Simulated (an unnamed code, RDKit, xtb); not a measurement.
System: sum formula Si2H5Cl, charge 0, multiplicity 1. SMILES: [SiH3][SiH2]Cl

Atoms: Si1, Si2, Cl3, H4, H5, H6, H7, H8. Bonds: Si1-Si2, Si1-H4, Si1-H5, Si1-H6, Si2-Cl3, Si2-H7, Si2-H8.

Optimised bond lengths (Å) and angles (degrees) at several levels: MMFF94 with RDKit; GFN2-xTB with xtb; r2SCAN/def2-TZVP with the unnamed code.

| coordinate | MMFF94 | GFN2-xTB | r2SCAN/def2-TZVP |
|---|---|---|---|
| Si1-Si2 | 2.297 | 2.312 | 2.339 |
| Si1-H4 | 1.489 | 1.465 | 1.485 |
| Si1-H5 | 1.489 | 1.465 | 1.487 |
| Si2-Cl3 | 2.051 | 2.031 | 2.068 |
| Si2-H7 | 1.489 | 1.465 | 1.484 |
| Si2-Si1-H4 | 111.4 | 112.9 | 109.7 |
| H4-Si1-H5 | 107.6 | 107.1 | 109.2 |
| H4-Si1-H6 | 108.2 | 106.8 | 109.4 |
| Si1-Si2-Cl3 | 111.4 | 110.6 | 108.9 |
| Si1-Si2-H7 | 111.5 | 114.3 | 111.8 |
